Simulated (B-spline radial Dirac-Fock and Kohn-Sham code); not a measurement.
Binding energies of Cf

System: atomic californium, 1s2 2s2 2p6 3s2 3p6 3d10 4s2 4p6 4d10 4f14 5s2 5p6 5d10 5f10 6s2 6p6 6d2 (not the ground configuration); nuclear rms radius 5.8435 fm (A = 251).

Input file task.json (cfg lists n, l and occupation; rrms is the nuclear radius in fm):

```json
{"items": [{
  "Z": 98,
  "q": 0,
  "cfg": [[1, 0, 2], [2, 0, 2], [2, 1, 6], [3, 0, 2], [3, 1, 6], [3, 2, 10], [4, 0, 2], [4, 1, 6], [4, 2, 10], [4, 3, 14], [5, 0, 2], [5, 1, 6], [5, 2, 10], [5, 3, 10], [6, 0, 2], [6, 1, 6], [6, 2, 2]],
  "A": 251,
  "rrms": 5.8435,
  "do": ["binding"]
}]}
```

Command: `python xray_run.py task.json out`

These are calculated numbers from an atomic code on a B-spline grid; the model is ΔSCF Dirac-Fock with Breit, self-energy and vacuum polarisation, finite nucleus, configuration average. Electron correlation is not included. Energies are counted from the vacuum level.

All terms are in eV, carry their sign (relaxation lowers the binding energy) and add up to the binding energy; ⟨r⟩ is the mean radius of the orbital in the initial state.

```csv
subshell,−ε (Koopmans),relaxation,Breit,self-energy,vacuum polarisation,binding energy,⟨r⟩ (bohr)
1s,135975.3,-115.72,-599.96,-443.76,122.10,134938.0,0.012
2s,26226.0,-71.36,-77.05,-75.93,20.38,26022.1,0.051
2p1/2,25321.9,-77.66,-127.71,-9.22,3.03,25110.3,0.041
2p3/2,20050.5,-70.23,-64.51,-7.10,-0.57,19908.1,0.052
3s,6842.8,-43.10,-15.69,-17.88,4.83,6770.9,0.133
3p1/2,6429.9,-44.89,-26.35,-2.67,0.80,6356.8,0.125
3p3/2,5183.9,-40.75,-12.43,-1.96,-0.18,5128.6,0.145
3d3/2,4543.9,-44.72,-11.37,1.03,-0.20,4488.6,0.125
3d5/2,4302.5,-43.41,-7.55,0.44,-0.18,4251.8,0.130
4s,1854.0,-23.22,-3.77,-4.89,1.33,1823.4,0.289
4p1/2,1662.8,-23.46,-6.43,-0.66,0.22,1632.5,0.286
4p3/2,1323.8,-21.26,-2.59,-0.47,-0.06,1299.4,0.323
4d3/2,1022.0,-21.68,-2.03,0.30,-0.06,998.5,0.317
4d5/2,960.8,-21.05,-1.08,0.15,-0.06,938.7,0.328
4f5/2,562.9,-22.25,-0.18,0.27,-0.04,540.7,0.313
4f7/2,546.3,-21.88,0.25,0.21,-0.04,524.9,0.318
5s,438.2,-12.14,-0.90,-1.28,0.35,424.2,0.594
5p1/2,358.3,-11.78,-1.48,-0.15,0.05,345.0,0.614
5p3/2,272.9,-10.43,-0.50,-0.10,-0.02,261.9,0.691
5d3/2,153.4,-9.46,-0.29,0.07,-0.01,143.7,0.762
5d5/2,140.3,-9.03,-0.09,0.04,-0.01,131.2,0.790
5f,10.79,-5.96,0.09,0.03,0.00,4.94,1.200
6s,67.08,-4.71,-0.17,-0.26,0.07,62.01,1.331
6p1/2,41.46,-4.13,-0.24,-0.03,0.01,37.08,1.473
6p3/2,27.17,-3.24,-0.06,-0.01,0.00,23.85,1.747
6d,2.69,-0.52,0.00,0.00,0.00,2.16,4.568
```

For the deepest level, K (1s), the Breit terms make up -0.445 % of the binding energy, QED -0.238 % and orbital relaxation -0.086 %.

Spin-orbit splittings: 2p 5202.2 eV, 3p 1228.2 eV, 3d 236.8 eV, 4p 333.1 eV, 4d 59.80 eV, 4f 15.85 eV, 5p 83.10 eV, 5d 12.54 eV.
